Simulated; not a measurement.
Results of a calculation; reference values are marked as such.
All-electron atom: Ar II in [Ne] 3s2 3p5. Code: a radial shooting solver on a logarithmic mesh with Libxc functionals. Model: non-relativistic Kohn-Sham, LDA (Slater exchange, Perdew-Wang correlation), spin-unpolarised, spherical densities, point nucleus.

X-ray form factor f0, the Fourier transform of the density (f0(0) = 17):

sin(theta)/lambda (1/angstrom)  f0 (electrons)
0.05                                    16.637
0.1                                     15.648
0.15                                    14.277
0.2                                     12.800
0.25                                    11.424
0.3                                     10.258
0.4                                      8.599
0.5                                      7.576
0.6                                      6.845
0.8                                      5.593
1                                        4.420
1.25                                     3.226
1.5                                      2.413
2                                        1.607

The run behind this took 0.08 s of wall time on one thread of Arm Neoverse N1. The host was shared with other jobs.
